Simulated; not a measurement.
The same path of CH3AlCl2 + H2 (9 atoms, charge 0, multiplicity 1) was run twice with different band settings. Lost on the way: Al1–Cl2, H8–H9. Made: Al1–H8, Cl2–H9.

All numbers below come from RHF/def2-SVP.

Relaxed end points:

```xyz
9
Properties=species:S:1:pos:R:3
Al 0.002 -0.414 0.072
Cl -0.001 -0.906 2.118
C 1.652 -0.059 -0.888
H 2.080 -0.998 -1.255
H 1.488 0.584 -1.755
H 2.400 0.407 -0.244
Cl -1.866 -0.411 -0.894
H -0.234 2.643 0.635
H -0.095 2.394 1.326
```

```xyz
9
Properties=species:S:1:pos:R:3
Al -0.002 0.794 -0.506
Cl 0.271 0.118 2.324
C 1.696 -0.023 -1.027
H 1.701 -1.105 -0.864
H 1.885 0.140 -2.094
H 2.541 0.408 -0.482
Cl -1.811 -0.274 -0.870
H -0.196 2.308 -0.123
H -0.661 0.875 2.757
```

Common settings: movable images 7; climbing image yes; spring 5.0 eV/Å²; optimiser quadratic models (default); force threshold 0.05 eV/Å; iteration limit 60; end points relaxed.

| run | start path |
| --- | --- |
| 1 | through a guess of the saddle point |
| 2 | straight line |

Problem. What does each run give, and how far can it be trusted?

Solution. Run 1: converged after 11 iterations, highest image 1.893 eV above the first end. A vibrational analysis at the climbing image gives one clearly imaginary mode, 1331i cm⁻¹: a first-order saddle point.
Run 2: converged after 12 iterations, highest image 1.893 eV above the first end. Another band between the same ends (7 images) ends at a top of the same energy, where a vibrational analysis finds 1 clearly imaginary mode.
The orbitals stay closed-shell, which can raise the energy where a bond breaks towards radicals; this wasn't checked here.

Time and hardware: 5 timed runs behind this took 13 s to 2.3 min of wall time each (median 67 s), on one thread of Intel Xeon Platinum 8488C (Sapphire Rapids). Launch command: `dft run input.yaml --threads 1 --pin off --max-ram 2048MiB --backend cpu --events-out ev --progress --plain --runs-dir out`. The hosts were shared, and the program was a development build.
